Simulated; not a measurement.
Reaction (substitution at a C–C bond): `C=CC(C)Cl` + HI → `CC(Cl)I` + `C=C`

Calculated with an electronic-structure code (gas phase, PBE0-D4/def2-TZVP geometries, no zero-point term in ΔE). CBS: MP2 limit from def2 TZ/QZ plus the TZ coupled-cluster correction, frozen cores. This one scheme is used for every species. Functionals use def2-TZVPP. def2 core potentials past Kr. For I outer-core shells are correlated without core-valence functions, which leaves a few kJ/mol of doubt a bond. Each species was taken in one conformer, which may not be the lowest.

```csv
species,r2SCAN energy (Eh)
`C=CC(C)Cl`,-616.76180
HI,-298.42083
`CC(Cl)I`,-836.60802
`C=C`,-78.56246
```

Q: Work out ΔE.

A: ΔE = (-836.60802) + (-78.56246) − (-616.76180) − (-298.42083) = 0.01215 Eh = +31.9 kJ/mol. CCSD(T)/CBS gives +25.7 kJ/mol.

Q: What do rigid-rotor, harmonic-oscillator terms from PBE0-D4/def2-TZVP frequencies (298.15 K, 1 bar) make of the CCSD(T)/CBS value? (Best estimate.)

A: Computed: ΔZPE = +6.7 kJ/mol, ΔH = +31.7 kJ/mol, ΔS = 11 J/(mol·K), ΔG = +28.5 kJ/mol.

Largest T1 diagnostic among the species: 0.011.

From BLYP to BHLYP (50 % exact exchange), in def2-TZVPP and without D4, ΔE moves by +11.8 kJ/mol. At CCSD(T), def2-SVP lies +23.8 kJ/mol from the extrapolated value and def2-TZVPP +7.3 kJ/mol. In def2-TZVPP, CCSD(T) changes the Hartree–Fock value by −8.5 kJ/mol (the triples alone add −2.6 kJ/mol) and MP2 changes it by −13.5 kJ/mol.

Wall-clock times of runs on species here (2 to 12 atoms): PBE0-D4/def2-TZVPP single point (4 runs), 0.35 to 3.2 s each; CCSD(T)/def2-SVP single point (4 runs), 0.35 to 5.5 s each; PBE0-D4/def2-TZVP vibrational analysis (4 runs), 3.6 s to 2.8 min each; CCSD(T)/def2-TZVPP single point (4 runs), 0.8 s to 3.1 min each. They ran on 2 to 4 threads of AMD EPYC 7R13 or Arm Neoverse V1 (where recorded). Some hosts were shared with other jobs. The program was a development build.
